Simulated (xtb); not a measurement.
xtb input (GFN2-xTB):

```bash
xtb mol.xyz --gfn 2 --ohess tight --chrg 0 --uhf 1
```
mol.xyz:
```
3

Cl    -0.02372545    -0.01750871    -1.26490680
H      0.02464613    -0.02448435     0.16605180
H     -0.03278059     0.01189463     1.12036731
```

Output:

```
           -------------------------------------------------
          |                Calculation Setup                |
           -------------------------------------------------

molecular fragmentation (1/2 indicates fragments):
112
# atoms in fragment 1/2:     2     1
 fragment masses (1/2) :       36.46        1.01
CMA distance (Bohr)    :   4.433
constraining FC (au)   :  0.0500

           -------------------------------------------------
          |                 G F N 2 - x T B                 |
           -------------------------------------------------

        Reference                      10.1021/acs.jctc.8b01176
      * Hamiltonian:
        H0-scaling (s, p, d)           1.850000    2.230000    2.230000
        zeta-weighting                 0.500000
      * Dispersion:
        s8                             2.700000
        a1                             0.520000
        a2                             5.000000
        s9                             5.000000
      * Repulsion:
        kExp                           1.500000    1.000000
        rExp                           1.000000
      * Coulomb:
        alpha                          2.000000
        third order                    shell-resolved
        anisotropic                    true
        a3                             3.000000
        a5                             4.000000
        cn-shift                       1.200000
        cn-exp                         4.000000
        max-rad                        5.000000

          ...................................................
          :                      SETUP                      :
          :.................................................:
          :  # basis functions                  12          :
          :  # atomic orbitals                  11          :
          :  # shells                            5          :
          :  # electrons                         9          :
          :  max. iterations                   250          :
          :  Hamiltonian                  GFN2-xTB          :
          :  restarted?                      false          :
          :  GBSA solvation                  false          :
          :  PC potential                    false          :
          :  electronic temp.          300.0000000     K    :
          :  accuracy                    1.0000000          :
          :  -> integral cutoff          0.2500000E+02      :
          :  -> integral neglect         0.1000000E-07      :
          :  -> SCF convergence          0.1000000E-05 Eh   :
          :  -> wf. convergence          0.1000000E-03 e    :
          :  Broyden damping             0.4000000          :
          :  net charge                          0          :
          :  unpaired electrons                  1          :
          ...................................................

[...]
     1  17 Cl   0.499 --     2 H    0.282     3 H    0.217
     2   1 H    0.979 --     3 H    0.697     1 Cl   0.282
     3   1 H    0.914 --     2 H    0.697     1 Cl   0.217
 ---------------------------------------------------------------------------

Topologies differ in total number of bonds
Writing topology from bond orders to xtbtopo.mol

molecular dipole:
                 x           y           z       tot (Debye)
 q only:        0.001       0.008       0.849
   full:        0.001       0.004       0.451       1.146
molecular quadrupole (traceless):
                xx          xy          yy          xz          yz          zz
 q only:        0.636      -0.000       0.636      -0.028      -0.043      -1.272
  q+dip:       -1.014      -0.000      -1.014      -0.009       0.017       2.028
   full:       -1.135      -0.000      -1.135      -0.009       0.021       2.271
Molecule has the following symmetry elements: (Cinf) (sigma)
It seems to be the Cinfv point group

           -------------------------------------------------
          |                Geometry Summary                 |
           -------------------------------------------------

      molecular mass/u    :       37.4688191
   center of mass at/Å    :       -0.0124886      -0.0237669      -1.3699833
  moments of inertia/u·Å² :        0.4368711E-09   0.1001911E+02   0.1001911E+02
rotational constants/cm⁻¹ :        0.3858720E+11   0.1682548E+01   0.1682548E+01

           -------------------------------------------------
          |               Frequency Printout                |
           -------------------------------------------------
 vibrational frequencies (cm⁻¹)
eigval :        0.00     0.00     0.00     0.00     0.00   627.27
eigval :      637.11   637.14  2731.16
 reduced masses (amu)
   1:  3.85   2: 12.17   3: 33.60   4: 32.54   5: 24.22   6:  2.85   7:  1.08   8:  1.08
   9:  1.02
 IR intensities (km·mol⁻¹)
   1:  5.38   2:  4.31   3:  0.00   4:  0.02   5:  0.63   6:  3.30   7:  7.69   8:  8.06
   9: 14.15
 Raman intensities (Ä⁴*amu⁻¹)
   1:  0.00   2:  0.00   3:  0.00   4:  0.00   5:  0.00   6:  0.00   7:  0.00   8:  0.00
   9:  0.00
 output can be read by thermo (or use thermo option).
 writing <g98.out> molden fake output.
 recommended (thermochemical) frequency scaling factor: 1.0
           -------------------------------------------------
          |             Thermodynamic Functions             |
           -------------------------------------------------

cin symmetry found (for desy threshold:  0.10E+00) used in thermo

          ...................................................
          :                      SETUP                      :
          :.................................................:
          :  # frequencies                           4      :
          :  # imaginary freq.                       0      :
          :  linear?                              true      :
          :  only rotor calc.                    false      :
          :  symmetry                              cin      :
          :  rotational number                       1      :
          :  scaling factor                  1.0000000      :
          :  rotor cutoff                   50.0000000 cm⁻¹ :
          :  imag. cutoff                  -20.0000000 cm⁻¹ :
          :.................................................:

    mode    ω/cm⁻¹     T·S(HO)/kcal·mol⁻¹    T·S(FR)/kcal·mol⁻¹   T·S(vib)
   ------------------------------------------------------------------------
   ------------------------------------------------------------------------

   temp. (K)  partition function   enthalpy   heat capacity  entropy
                                   cal/mol     cal/K/mol   cal/K/mol   J/K/mol
 298.15  VIB   1.16                  267.870      2.884      1.185
         ROT   123.                  592.502      1.987     11.553
         INT   142.                  860.372      4.871     12.738
         TR   0.222E+27             1481.254      4.968     36.775
         TOT                        2341.6258     9.8391    49.5134   207.1640

       T/K    H(0)-H(T)+PV         H(T)/Eh          T*S/Eh         G(T)/Eh
   ------------------------------------------------------------------------
    298.15    0.373162E-02    0.142856E-01    0.235254E-01   -0.923977E-02
   ------------------------------------------------------------------------

         :::::::::::::::::::::::::::::::::::::::::::::::::::::
         ::                  THERMODYNAMIC                  ::
         :::::::::::::::::::::::::::::::::::::::::::::::::::::
         :: total free energy          -5.485658180719 Eh   ::
         ::.................................................::
         :: total energy               -5.476418412496 Eh   ::
         :: zero point energy           0.010554020481 Eh   ::
         :: G(RRHO) w/o ZPVE           -0.019793788704 Eh   ::
         :: G(RRHO) contrib.           -0.009239768223 Eh   ::
         :::::::::::::::::::::::::::::::::::::::::::::::::::::

optimized geometry written to: xtbopt.xyz
Note: The following floating-point exceptions are signalling: IEEE_UNDERFLOW_FLAG IEEE_DENORMAL
normal termination of xtb

           -------------------------------------------------
          | TOTAL ENERGY               -5.476418412496 Eh   |
          | TOTAL ENTHALPY             -5.462132773800 Eh   |
          | TOTAL FREE ENERGY          -5.485658180719 Eh   |
          | GRADIENT NORM               0.000044585966 Eh/α |
          | HOMO-LUMO GAP              10.946036978900 eV   |
           -------------------------------------------------

------------------------------------------------------------------------
------------------------------------------------------------------------
 total:
 SCF:
 ANC optimizer:
 analytical hessian:
```
